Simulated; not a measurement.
The numbers below are computed, except where a source is named.
Spin polarisation of the 7p2 shell in neutral flerovium. Start: [Rn] 5f14 6d10 7s2 7p(up 1, down 1); electrons of 7p are moved from spin down to spin up, other shells keep equal spins. Code: a radial shooting solver on a logarithmic mesh with Libxc functionals. Model: scalar-relativistic Kohn-Sham, PBE, spin-polarised, spherical densities, point nucleus. Estimate the energy gained and the exchange splitting at a moment of 2 Bohr magnetons.

Answer. At moment 2 the spin-polarisation energy is -0.546 eV and the 7p exchange splitting 1.178 eV, that is 0.589 eV per Bohr magneton; E = -I m^2/4 would give I = 0.546 eV.

Timing: two timed runs behind this took 0.42 s of wall time each, on one thread (processor not recorded).
